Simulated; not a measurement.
Cd+, 47 electrons, occupied as [Kr] 4d10 5s1. All-electron calculation, scalar-relativistic Kohn-Sham, LDA (Slater exchange, Perdew-Wang correlation), spin-polarised, spherical densities, finite nucleus; open shells are filled with parallel spins first (spin-orbit coupling, left out, can overturn this in heavy ions); Fermi nuclear charge, rms radius 4.6087 fm. Program: a radial shooting solver on a logarithmic mesh with Libxc functionals.

Unscreened Slater integrals over Kohn-Sham orbitals (hartree). They are taken over the spin-up orbitals. Empty in this configuration: 5p.

| integral | value |
|---|---|
| F0(5s,5s) | 0.34494 |
| F0(5s,4d) | 0.42165 |
| G2(5s,4d) | 0.068367 |
| F0(5s,4p) | 0.43620 |
| G1(5s,4p) | 0.025927 |
| F0(5s,4s) | 0.43954 |
| G0(5s,4s) | 0.017017 |
| F0(5s,5p) | 0.30056 |
| G1(5s,5p) | 0.19157 |
| F0(4d,4d) | 0.71191 |
| F2(4d,4d) | 0.34952 |
| F4(4d,4d) | 0.22713 |
| F0(4d,4p) | 0.80399 |
| F2(4d,4p) | 0.39203 |
| G1(4d,4p) | 0.49325 |
| G3(4d,4p) | 0.30046 |
| F0(4d,4s) | 0.82921 |
| G2(4d,4s) | 0.36259 |
| F0(4d,5p) | 0.34223 |
| F2(4d,5p) | 0.089033 |
| G1(4d,5p) | 0.037479 |
| G3(4d,5p) | 0.030219 |
| F0(4p,4p) | 0.93737 |
| F2(4p,4p) | 0.48951 |
| F0(4p,4s) | 0.97698 |
| G1(4p,4s) | 0.66156 |
| F0(4p,5p) | 0.35004 |
| F2(4p,5p) | 0.064140 |
| G0(4p,5p) | 0.011842 |
| G2(4p,5p) | 0.014766 |
| F0(4s,4s) | 1.0226 |
| F0(4s,5p) | 0.35197 |
| G1(4s,5p) | 0.016036 |
| F0(5p,5p) | 0.27144 |
| F2(5p,5p) | 0.14500 |

The calculation behind this took 9.2 s of wall time on one thread (processor not recorded).
